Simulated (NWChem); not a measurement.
System: CH$_{4}$BClF$_{2}$O; SMILES of its parts CO.FB(F)Cl

Input file for NWChem:

```
start job
memory heap 200 mb stack 900 mb global 1100 mb
geometry units angstroms noautoz
  B      0.487963    -0.316515     0.064923
  F      0.746053    -0.018051     1.360958
  F      1.573089    -0.629649    -0.677202
  Cl    -0.989354    -1.338819    -0.192732
  C     -0.855106     1.987069     0.080725
  O      0.085886     1.155790    -0.604925
  H     -0.459102     2.301862     1.055704
  H     -1.748228     1.367676     0.222583
  H     -1.094726     2.850515    -0.552894
  H      0.914844     1.617342    -0.801049
end
basis spherical
  * library def2-svp
end
dft
  xc xtpss03 ctpss03
  iterations 150
  mulliken
end
task dft energy
```

Structure relaxed at the PBE0/def2-SVP level.

Problem. Give the results of this calculation. (TPSS/def2-SVP.) Quantities: energy (Ha); highest occupied level (eV); orbital gap (eV); dipole (D).

Solution. 
- energy (Ha) = -800.29
- highest occupied level (eV) = -6.85
- orbital gap (eV) = 6.64
- dipole (D) = 5.64
